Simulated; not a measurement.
Mc, configuration [Rn] 5f14 6d10 7s1.5 7p3.5 (fractional occupations, a model configuration). All-electron calculation, non-relativistic Kohn-Sham, PBEsol, spin-polarised, spherical densities, point nucleus; open shells are filled with parallel spins first (spin-orbit coupling, left out, can overturn this in heavy ions); relativity is left out, which matters for an element this heavy. Program: a radial shooting solver on a logarithmic mesh with Libxc functionals.

Radial electron density D(r) = 4 pi r^2 rho(r):

```
   r/bohr * D(r) (the largest magnitude, 228, reaches the edge; | marks zero)
0.0005125 |*
0.0006014 |*
0.0007058 |*
0.0008349 | *
0.0009797 |  *
  0.00115 |  *
 0.001349 |   *
 0.001583 |     *
 0.001858 |       *
 0.002198 |         *
 0.002579 |           *
 0.003027 |              *
 0.003552 |                  *
 0.004168 |                     *
 0.004892 |                         *
 0.005787 |                             *
 0.006791 |                                *
 0.007969 |                                  *
 0.009352 |                                   *
  0.01097 |                                   *
  0.01288 |                                  *
  0.01511 |                                 *
  0.01788 |                                  *
  0.02098 |                                    *
  0.02462 |                                        *
  0.02889 |                                              *
   0.0339 |                                                   *
  0.03979 |                                                     *
  0.04707 |                                                    *
  0.05523 |                                                 *
  0.06481 |                                               *
  0.07606 |                                                 *
  0.08926 |                                                     *
   0.1047 |                                                      *
   0.1239 |                                                 *
   0.1454 |                                          *
   0.1706 |                                        *
   0.2002 |                                           *
    0.235 |                                          *
   0.2758 |                                  *
   0.3262 |                      *
   0.3828 |                 *
   0.4492 |                   *
   0.5272 |                   *
   0.6186 |               *
    0.726 |          *
    0.852 |       *
    1.008 |     *
    1.183 |    *
    1.388 |   *
    1.629 | *
    1.911 |*
    2.243 |*
    2.653 |*
    3.114 *
    3.654 *
    4.288 *
    5.032 *
    5.905 *
    6.985 *
    8.197 *
    9.619 *
    11.29 *
```

D(r) has 5 maxima, at r = 0.00997, 0.0408, 0.0998, 0.215, 0.498 bohr, and minima at 0.0164, 0.0643, 0.165, 0.389 bohr, inside which lie 1.88, 11.37, 31.87, 61.97 electrons.

Timing: the calculation behind this took 0.31 s (wall time) on one thread (processor not recorded).
